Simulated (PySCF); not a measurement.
Compound: C4H12FSi2 (doublet state).
Z-matrix (Å and degrees, GFN2-xTB geometry), rows numbered from 1:
```
C 
C   1  1.4520
C   2  1.5243  1  113.35
C   2  1.5226  1  112.79  3  -124.72
F   4  1.3770  2  111.59  1   -59.98
Si  2  1.9680  1  102.69  3   118.25
Si  6  2.3058  2  112.65  1    56.36
H   1  1.0722  2  120.60  3   152.55
H   1  1.0718  2  120.68  3   -30.05
H   3  1.0904  2  110.37  1   -67.73
H   3  1.0862  2  110.15  1    51.69
H   3  1.0881  2  111.17  1   171.91
H   4  1.0968  2  111.49  1    58.84
H   4  1.0952  2  111.12  1  -178.59
H   6  1.4797  2  105.68  1  -177.50
H   6  1.4703  2  102.31  1   -68.71
H   7  1.4688  6  108.35  2  -154.61
H   7  1.4626  6  112.73  2    87.82
H   7  1.4633  6  113.98  2   -35.86
```

The hyperfine couplings belong to this conformer and change with its torsions.

As a line formula: `[CH2][C@](C)(CF)[SiH2][SiH3]` [radical].

Method used: UKS B3LYP, pcH-1 on C F H Si, non-relativistic, mean-field spin-orbit, GIAO in PySCF. Geometry: GFN2-xTB, one conformer, isolated molecule. Couplings are sensitive to structure, and on GFN2-xTB geometries they can be far from those on DFT ones. No stability test was run, so a lower SCF solution isn't excluded.

(1) Match the computed a_iso(13C) values +76.8, +26.7, -25.4, +24.2 MHz with the sites C1; C2; C3; C4.

(2) The isotropic 29Si couplings are -133.6, +1.4 MHz. Assign them to Si6; Si7.

Results:

(1) 
| site | a_iso (MHz) | ρ(0) (bohr⁻³) | position | distance from C1 (Å) | spin population | largest \|T\| (MHz) |
| --- | --- | --- | --- | --- | --- | --- |
| C1 | +76.8 | +0.0684 | largest spin population | 0.00 | +1.00 | 148.1 |
| C2 | -25.4 | -0.0226 | 1 bond from C1 | 1.45 | -0.06 | 4.4 |
| C3 | +24.2 | +0.0215 | 2 bonds from C1 | 2.49 | +0.01 | 3.8 |
| C4 | +26.7 | +0.0237 | 2 bonds from C1 | 2.48 | +0.01 | 5.1 |

(2) 
```json
{"site": "Si6", "a_iso (MHz)": "-133.6", "ρ(0) (bohr⁻³)": "+0.1505", "position": "2 bonds from C1", "distance from C1 (Å)": "2.69", "spin population": "+0.07", "largest |T| (MHz)": "19.7"}
{"site": "Si7", "a_iso (MHz)": "+1.4", "ρ(0) (bohr⁻³)": "-0.0015", "position": "3 bonds from C1", "distance from C1 (Å)": "3.64", "spin population": "0.00", "largest |T| (MHz)": "0.8"}
```

ρ(0) is the spin density at the nucleus and T the dipolar tensor; a_iso includes a spin–orbit part; entries for several nuclei are means. Largest spin populations (Mulliken): C1 (+1.00) and Si6 (+0.07). No atom but C1 exceeds +0.15. The angles at C1 add up to 360.0°, so it is planar; its axial dipolar tensor and the negative couplings of its protons fit spin in a p orbital normal to that plane.

Nuclei that the bonding pattern makes equivalent are averaged, as if the motion that swaps them (rotation, inversion, ring flip) were fast.

Time: 1.8 min of wall time (grids of density and orbitals included); peak memory 1.0 GiB. Hardware: one thread of an Arm Neoverse V1, shared host with 64 logical CPUs at a one-minute load of 16.
